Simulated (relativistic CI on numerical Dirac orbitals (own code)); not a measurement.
**Slater and spin-orbit integrals, Sg28+**

These numbers are calculated, not measured: Dirac-Coulomb-Breit CI, separate exchange-only KLI orbitals for each configuration, a model potential for QED, unscaled Slater integrals (own radial code, finite nucleus).

Slater integrals F^k, G^k are unscaled and averaged over j, outside the closed core [Kr] 4d10 4f14; ζ comes from projecting the Hamiltonian with its Breit term on Σ l·s of the shell.

- 5s2.5p6.5d9.5f: ζ(5d) = 81758, F^2(5d,5f) = 162500, F^4(5d,5f) = 111040, G^1(5d,5f) = 201160, G^3(5d,5f) = 129300, G^5(5d,5f) = 94547, ζ(5f) = 13634 cm⁻¹; <r>(5d) = 0.6028, <r^2>(5d) = 0.4087, <r>(5f) = 0.6545, <r^2>(5f) = 0.4856 (bohr units).
- 5s2.5p6.5d9.6s: ζ(5d) = 82234, G^2(5d,6s) = 45092 cm⁻¹; <r>(5d) = 0.6016, <r^2>(5d) = 0.4072, <r>(6s) = 0.8648, <r^2>(6s) = 0.8298 (bohr units).
- 5s2.5p6.5d9.5g: ζ(5d) = 81893, F^2(5d,5g) = 155500, F^4(5d,5g) = 103490, G^2(5d,5g) = 135000, G^4(5d,5g) = 96584, G^6(5d,5g) = 73628, ζ(5g) = 844.48 cm⁻¹; <r>(5d) = 0.6025, <r^2>(5d) = 0.4084, <r>(5g) = 0.7206, <r^2>(5g) = 0.5852 (bohr units).

Averages of the first 10 configurations, taken without configuration mixing, which lowers the lowest level and can move excited configurations by several eV; other configurations of the list can lie among them:

```json
{"Configuration": "5s2.5p6.5d10", "Parity": "even", "States": "1", "Average energy above the lowest level (eV)": "0.0"}
{"Configuration": "5s2.5p6.5d9.5f", "Parity": "odd", "States": "140", "Average energy above the lowest level (eV)": "190.1"}
{"Configuration": "5s2.5p6.5d9.6s", "Parity": "even", "States": "20", "Average energy above the lowest level (eV)": "197.7"}
{"Configuration": "5s2.5p6.5d9.5g", "Parity": "even", "States": "180", "Average energy above the lowest level (eV)": "372.4"}
{"Configuration": "5s2.5p5.5d10.5f", "Parity": "even", "States": "84", "Average energy above the lowest level (eV)": "414.1"}
{"Configuration": "5s2.5p6.5d9.6p", "Parity": "odd", "States": "60", "Average energy above the lowest level (eV)": "281.6"}
{"Configuration": "5s2.5p5.5d10.5g", "Parity": "odd", "States": "108", "Average energy above the lowest level (eV)": "596.8"}
{"Configuration": "5s.5p6.5d10.5f", "Parity": "odd", "States": "28", "Average energy above the lowest level (eV)": "620.6"}
{"Configuration": "5s2.5p6.5d9.6d", "Parity": "even", "States": "100", "Average energy above the lowest level (eV)": "373.6"}
{"Configuration": "5s2.5p5.5d10.6s", "Parity": "odd", "States": "12", "Average energy above the lowest level (eV)": "422.9"}
```

Run time: the calculation behind this took 1.4 s (wall time) on one thread of Arm Neoverse N1. The host was shared with other jobs, which can slow a run.
